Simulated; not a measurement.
A set of 12 reactions (ligand exchange), with CCSD(T)/CBS values in kJ/mol:

```json
{"reaction": "`N=C(F)O[SiH3]` + `[NH2][Al]([OH])[F]` → `[NH2][Al]([F])[O][SiH3]` + `N=C(O)F`", "ΔE": "-47.0"}
{"reaction": "`O[SiH2][NH][GeH2][OH]` + `N[Si](O)(Cl)Cl` → `O[SiH2]N[Si](O)(Cl)Cl` + `[NH2][GeH2][OH]`", "ΔE": "9.9"}
{"reaction": "`O[SiH](O)O` + `O[SiH2]F` → `O[SiH](O)O[SiH2]F` + H₂O", "ΔE": "-19.3"}
{"reaction": "`[Cl][GaH][Br]` + `[SiH3][SeH]` → `[SiH3][Se][GaH][Cl]` + HBr", "ΔE": "14.0"}
{"reaction": "`[SiH3]O[AsH2]` + `S[S][GeH3]` → `[GeH3][S]S[AsH2]` + `O[SiH3]`", "ΔE": "-53.1"}
{"reaction": "`BOB` + `CB(N)N` → `BNB(C)N` + `BO`", "ΔE": "-24.5"}
{"reaction": "`[BH2][SbH][SiH3]` + `C=CS` → `BSC=C` + `[SiH3][SbH2]`", "ΔE": "-89.1"}
{"reaction": "`[AlH2][CH2]CI` + `O=CN[SiH3]` → `O=C[N]([AlH2])[SiH3]` + `CCI`", "ΔE": "-103.9"}
{"reaction": "`[F][Mg][O][SiH3]` + NH₃ → `[NH2][Mg][F]` + `O[SiH3]`", "ΔE": "101.3"}
{"reaction": "`C[O][AlH][SH]` + H–F → `[F][AlH][SH]` + CH₃OH", "ΔE": "-49.3"}
{"reaction": "`[F][GeH2][C]1=CC1` + H–F → `[F][GeH2][F]` + `C1=CC1`", "ΔE": "-49.0"}
{"reaction": "`C[CH2][GeH]([SiH3])[Cl]` + `OB(O)O` → `OB(O)O[SiH3]` + `C[CH2][GeH2][Cl]`", "ΔE": "-69.9"}
```

Gas-phase electronic energies from the program, PBE0-D4/def2-TZVP geometries. CBS: MP2 limit from def2 TZ/QZ plus the TZ coupled-cluster correction, frozen cores. This one scheme is used for every species. DFT in def2-TZVPP. B3LYP here is the variant with VWN-RPA as its local correlation; programs differ in this. def2 core potentials past Kr. For As, Br, Ga, Ge, I, Mg, Sb, Se outer-core shells are correlated without core-valence functions, which leaves a few kJ/mol of doubt a bond. Scalar relativity is left out up to krypton. Each species was taken in one conformer, which may not be the lowest.

Give the mean, mean absolute and largest difference (level minus CCSD(T)/CBS, kJ/mol) for: PBE-D4, r2SCAN-D4, PBE0-D4, B2PLYP, PBE, r2SCAN, PBE0, B3LYP, HF/def2-TZVPP, MP2/def2-TZVPP, CCSD(T)/def2-TZVPP, MP2/def2-QZVPP, SCS-MP2/def2-QZVPP, MP2/CBS(def2). (An estimate is asked.)

The program gave:
```csv
level,mean,mean absolute,largest
PBE-D4,0.0,7.2,22.3
r2SCAN-D4,-1.3,4.6,-12.2
PBE0-D4,0.0,5.1,15.1
B2PLYP,-1.1,5.1,-13.1
PBE,0.1,8.1,19.4
r2SCAN,-1.2,5.0,-13.7
PBE0,0.1,6.0,12.2
B3LYP,-1.1,7.2,-18.2
HF/def2-TZVPP,-1.2,12.1,-28.4
MP2/def2-TZVPP,-0.5,2.0,-3.9
CCSD(T)/def2-TZVPP,-0.3,2.4,6.4
MP2/def2-QZVPP,-0.5,1.6,-4.3
SCS-MP2/def2-QZVPP,-0.7,3.2,-10.7
MP2/CBS(def2),-0.3,2.0,-7.1
```

The largest T1 diagnostic in the set is 0.015, for `O=C[N]([AlH2])[SiH3]` (customary mark 0.02).

CCSD(T)/CBS is a level of theory with its own doubt, and the functionals carry their triple-zeta basis error, so these figures describe this set and don't rank the functionals.

Wall-clock times of runs on species here (2 to 14 atoms): PBE-D4/def2-TZVPP single point (46 runs), 0.2 to 10 s each on 2 to 4 threads, plus one NVIDIA H100 GPU for 2 of the runs; r2SCAN-D4/def2-TZVPP single point (46 runs), 0.45 to 14 s each on 2 to 4 threads, plus one NVIDIA H100 GPU for 2 of the runs; CCSD(T)/def2-QZVPP single point (12 runs), 0.75 s to 5.6 min each on 2 to 4 threads, plus one NVIDIA H100 GPU for 3 of the runs; PBE0-D4/def2-TZVP vibrational analysis (39 runs), 0.8 s to 3.6 min each on 2 to 4 threads, plus one NVIDIA H100 GPU for one of the runs. They ran on various AMD EPYC, Arm Neoverse and Intel Xeon processors (where recorded). Some hosts and some GPUs were shared, and the program was a development build.
